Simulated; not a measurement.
All-electron atom: Zr3+ in [Ar] 3d10 4s2 4p5.5 4d1.5 (fractional occupations, a model configuration).

Method: scalar-relativistic Kohn-Sham, exchange-only r2SCAN, spin-polarised, spherical densities, finite nucleus; open shells are filled with parallel spins first (spin-orbit coupling, left out, can overturn this in heavy ions); meta-GGA in the generalised Kohn-Sham scheme; Fermi nuclear charge, rms radius 4.2694 fm; computed with a radial shooting solver on a logarithmic mesh with Libxc functionals.

Energy parts (eV):
| part | energy |
|---|---|
| total | -97826.095 |
| kinetic | 100638.618 |
| electron-nucleus | -234576.344 |
| Hartree | 39149.791 |
| exchange | -3038.161 |

Orbitals (lengths in bohr, moments of r in powers of bohr; r(max) is where P^2 peaks):
orbital  occ.  eigenvalue (eV)   r(max)
1s up       1        -17896.06  0.02414
1s down     1        -17895.97  0.02414
2s up       1        -2516.275   0.1369
2s down     1        -2516.012   0.1369
2p up       3        -2244.417   0.1095
2p down     3        -2244.167   0.1095
3s up       1        -441.6744   0.4074
3s down     1        -441.4868   0.4075
3p up       3        -351.9651   0.4019
3p down     3        -351.7305   0.4020
3d up       5        -205.2685   0.3486
3d down     5        -204.9179   0.3487
4s up       1         -84.2904    1.079
4s down     1         -82.0106    1.073
4p up       3         -61.0733    1.174
4p down   2.5         -58.5749    1.167
4d up     1.5         -28.3719    1.483
4d down     0         -25.3313    1.463
5s up       0         -23.4114    2.718
5p up       0         -18.0876    3.168

The highest occupied level is 4d up at -28.372 eV. Spin moment in Bohr magnetons: 2. The spin density at the nucleus is -1.749 e/bohr^3 (1s -0.244, 2s -0.319, 3s 0.555, 4s -1.740). Summed over all electrons, <r^2> = 24.90 bohr^2, which gives a Langevin (diamagnetic) susceptibility term of -19.7 x 10^-6 cm^3/mol. The electron density at the nucleus is 7.605e+04 e/bohr^3 (large components only). The density falls to 0.001 e/bohr^3 at r = 3.31 bohr.

Cost: the calculation behind this took 0.23 s on one thread (processor not recorded).
